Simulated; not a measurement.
Values are calculated unless marked as measured or tabulated.
Exchange energies: the exact (Fock) value of the Kohn-Sham orbitals and density-functional approximations, as 100 (|E| - |E exact|)/|E exact|, negative where the magnitude is too small. Species: Cm3+ [Rn] 5f7; Ag [Kr] 4d10 5s1; Be [He] 2s2; Mo [Kr] 4d5 5s1. Code: a radial shooting solver on a logarithmic mesh with Libxc functionals. Model: non-relativistic Kohn-Sham, exchange-only PBE, spin-polarised, spherical densities, point nucleus. Every spin shell is full or empty, so the densities are truly spherical. Functionals are evaluated on that one density, not self-consistently.

| functional | Cm3+ | Ag | Be | Mo |
|---|---|---|---|---|
| exact (hartree) | -461.878 | -143.808 | -2.65221 | -119.742 |
| LDA | -3.51 | -4.92 | -13.14 | -5.17 |
| PBE | -0.34 | -0.38 | -0.93 | -0.39 |
| RPBE | -0.24 | -0.17 | +0.73 | -0.16 |
| PW91 | +0.03 | +0.05 | -0.58 | +0.04 |
| OPTX | +2.10 | +1.21 | +0.07 | +1.08 |
| WC | -0.58 | -0.83 | -3.05 | -0.88 |
| SOGGA | -1.68 | -2.28 | -5.49 | -2.38 |
| EV93 | -0.56 | -0.21 | +4.94 | -0.14 |
| TASK | -1.69 | -2.25 | -2.08 | -2.31 |

Cost: 4 timed runs behind this took 0.12 to 0.45 s of wall time each, on one thread (processor not recorded).
